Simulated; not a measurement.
Consider the formal loss of a carbene: `CN[SiH](Cl)Cl` → `[CH2]` (triplet) + `N[SiH](Cl)Cl`.

Calculated with an electronic-structure code (gas phase, PBE0-D4/def2-TZVP geometries, no zero-point term in ΔE). CBS: MP2 limit from def2 TZ/QZ plus the TZ coupled-cluster correction, frozen cores. This one scheme is used for every species. Functionals use def2-TZVPP. Triplets are unrestricted, without spin–orbit coupling. One conformer a species, not always the lowest.

`CN[SiH](Cl)Cl`:

```xyz
10

C    -0.228    0.534    1.325
N     0.439    0.485    0.038
Si    0.158   -0.734   -1.097
Cl   -1.748   -0.748   -1.872
Cl    1.459   -0.441   -2.643
H    -1.166    1.100    1.301
H    -0.464   -0.481    1.654
H     0.426    0.974    2.081
H     0.775    1.375   -0.293
H     0.348   -2.065   -0.493
```

`[CH2]` (triplet):

Cartesian coordinates in Å:
```
C -0.052 0.244 -0.117
H -0.946 -0.340 0.039
H 0.998 0.096 0.079
```

`N[SiH](Cl)Cl`:

Cartesian coordinates in Å:
```
N -0.257 0.391 -1.009
Si -0.053 -0.240 0.547
Cl 0.515 -2.190 0.349
Cl 1.385 0.692 1.682
H 0.410 0.188 -1.737
H -0.688 1.293 -1.136
H -1.311 -0.134 1.304
```

```json
{"level": "LDA (SPW92)", "ΔE (kJ/mol)": "472.6"}
{"level": "CAM-B3LYP-D4", "ΔE (kJ/mol)": "398.5"}
```

Question: What does CCSD(T)/CBS give? (Best estimate.)

Answer: the program gave: +398.1 kJ/mol. The listed levels differ from it by 74.5, 0.4 kJ/mol.

Question: What do rigid-rotor, harmonic-oscillator terms from PBE0-D4/def2-TZVP frequencies (298.15 K, 1 bar) make of the CCSD(T)/CBS value? (An estimate is asked.)

Answer: the program gave: ΔZPE = -30.2 kJ/mol, ΔH = +374.2 kJ/mol, ΔS = 160 J/(mol·K), ΔG = +326.4 kJ/mol. Open shells count their whole term as degenerate.

Largest T1 diagnostic among the species: 0.011.

At CCSD(T), def2-SVP lies −8.3 kJ/mol from the extrapolated value and def2-TZVPP −9.8 kJ/mol. From PBE to PBE0 (25 % exact exchange), in def2-TZVPP and without D4, ΔE moves by −8.5 kJ/mol.

CCSD(T)/CBS has its own doubt, a few kJ/mol and more with outer-core shells, so smaller differences from it don't rank the levels.

Wall-clock times of runs on species here (3 to 10 atoms): CCSD(T)/def2-SVP single point (3 runs), 0.46 to 3.9 s each on 2 to 4 threads; CAM-B3LYP-D4/def2-TZVPP single point (3 runs), 0.51 to 3.8 s each on 2 to 4 threads; CCSD(T)/def2-TZVPP single point (3 runs), 1 s to 1.7 min each on 2 to 4 threads, plus one NVIDIA H100 GPU for one of the runs; PBE0-D4/def2-TZVP vibrational analysis (3 runs), 1.9 s to 2.3 min each on 2 to 4 threads. They ran on AMD EPYC 7R13 or Intel Xeon Platinum 8488C. The hosts and some GPUs were shared, and the program was a development build.
